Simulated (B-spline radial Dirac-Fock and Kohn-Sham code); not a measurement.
## Core and valence levels of Sg⁷⁰⁺

System: Sg⁷⁰⁺, configuration [Ar] 3d10 4s2 4p6 (predicted ground configuration); nuclear rms radius 5.9666 fm (A = 269).

Input file task.json (cfg lists n, l and occupation; rrms is the nuclear radius in fm):

```json
{"items": [{
  "Z": 106,
  "q": 70,
  "cfg": [[1, 0, 2], [2, 0, 2], [2, 1, 6], [3, 0, 2], [3, 1, 6], [3, 2, 10], [4, 0, 2], [4, 1, 6]],
  "A": 269,
  "rrms": 5.9666,
  "do": ["binding"]
}]}
```

Command: `python xray_run.py task.json out`

The computed values come from a radial finite-basis atomic code: Dirac-Fock ΔSCF + Breit + QED. Electron correlation is not included. Energies are counted from the vacuum level.

All terms are in eV, carry their sign (relaxation lowers the binding energy) and add up to the binding energy; ⟨r⟩ is the mean radius of the orbital in the initial state.

```tsv
subshell	−ε (Koopmans)	relaxation	Breit	QED	binding energy	⟨r⟩ (bohr)
1s	170692.9	-74.61	-804.48	-429.48	169384.4	0.011
2s	37654.1	-28.03	-110.59	-78.80	37436.6	0.045
2p1/2	36645.1	-34.63	-180.98	-12.95	36416.5	0.035
2p3/2	28650.7	-25.69	-84.39	-11.63	28529.0	0.047
3s	13195.0	-6.38	-25.55	-18.77	13144.3	0.116
3p1/2	12742.4	-7.60	-40.99	-3.70	12690.1	0.108
3p3/2	10750.7	-5.31	-18.62	-3.59	10723.2	0.128
3d3/2	10079.7	-7.38	-17.42	1.01	10055.9	0.110
3d5/2	9714.2	-6.53	-11.93	0.19	9696.0	0.115
4s	6318.1	-0.84	-8.74	-6.30	6302.2	0.233
4p1/2	6097.4	-1.03	-13.52	-1.20	6081.6	0.228
4p3/2	5414.1	-0.71	-6.11	-1.26	5406.0	0.257
```

For the deepest level, K (1s), the Breit terms make up -0.475 % of the binding energy, QED -0.254 % and orbital relaxation -0.044 %.

Spin-orbit splittings: 2p 7887.5 eV, 3p 1966.9 eV, 3d 360.0 eV, 4p 675.7 eV.

Going to the tabulated ground configuration of the next ion removes an electron from N3 (4p3/2), computed at 5406.0 eV. NIST lists 5410 ± 60 eV as the ionisation energy of this species (theoretical), +4.01 eV from the computed value, within the stated uncertainty.
